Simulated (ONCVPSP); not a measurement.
# Pseudopotential generation for potassium (K): ONCV, PBE, scalar-relativistic.

K (Z = 19), optimised norm-conserving Vanderbilt (ONCV), made with ONCVPSP 4.0.1 (PBE, scalar-relativistic). Core [Ne], reference 3s2 3p6 4s1. Waves: 3s+4s: rc 1.90 bohr, ncon 4, nbas 7, qcut 6.6 1/bohr, 2 projectors; 3p: rc 2.15 bohr, ncon 4, nbas 7, qcut 6.8 1/bohr, 1 projector; d scattering state at 0.15 Ha: rc 1.90 bohr, ncon 4, nbas 8, qcut 5.4 1/bohr, 3 projectors, debl 3.3 Ha. Local part: polynomial inside 1.75 bohr (lpopt 5, dvloc0 0 Ha). Core correction: polynomial model core, fcfact 0.7.

All-electron outer shells of the reference configuration (PBE, scalar-relativistic, ld1.x):

```tsv
shell	level (eV)	outermost node (bohr)	outermost maximum (bohr)
2p	-280.12	–	0.26
3s	-35.34	0.48	1.08
3p	-18.81	0.45	1.15
4s	-2.32	1.59	4.18
```

(1) Estimate the cutoffs (Ha) at which the residual kinetic energy of the hardest occupied pseudo-wave falls to 1 and 0.1 mHa per electron.

(2) What does a ghost test show?

(3) Tests: 3s2 3p6 4s0; 3s2 3p6 4s0.5; 3s2 3p6 4s0 4p1; 3s2 3p5 4s1. Which has the largest error in its energy relative to the reference configuration, and how large is it?

Results:

(1) 14 Ha and 17 Ha. The cutoffs count occupied waves only; projector 2 of the d channel, the hardest unoccupied one, needs 80 Ha at the loose tolerance.

(2) No bound ghost flagged; GHOST(+) flagged for s at 410.0 eV.

(3) 3s2 3p5 4s1, with +6.6 meV (all-electron minus pseudo) on +24.93 eV.

Timing: the ONCVPSP run behind this took 3.3 s (wall time) on one thread (processor not recorded).
